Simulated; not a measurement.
The gradient vanishes at this geometry of TaF5.

```xyz
6

Ta     0.0000     0.0000    -0.0001
F      1.2086    -0.8199     1.1770
F     -1.2087     0.8203    -1.1769
F      0.2866     1.6212     0.8355
F      1.0540    -0.5003    -1.4309
F     -1.3406    -1.1211     0.5955
```
Charge 0, spin multiplicity 1.

Minimum or saddle, according to PBE0/def2-TZVP with def2 ECPs, restricted as run?

Minimum. Modes (cm⁻¹): 104, 105, 206, 206, 240, 279, 279, 650, 670, 710, 710, 742. Spin–orbit coupling is left out, which matters for heavy atoms.
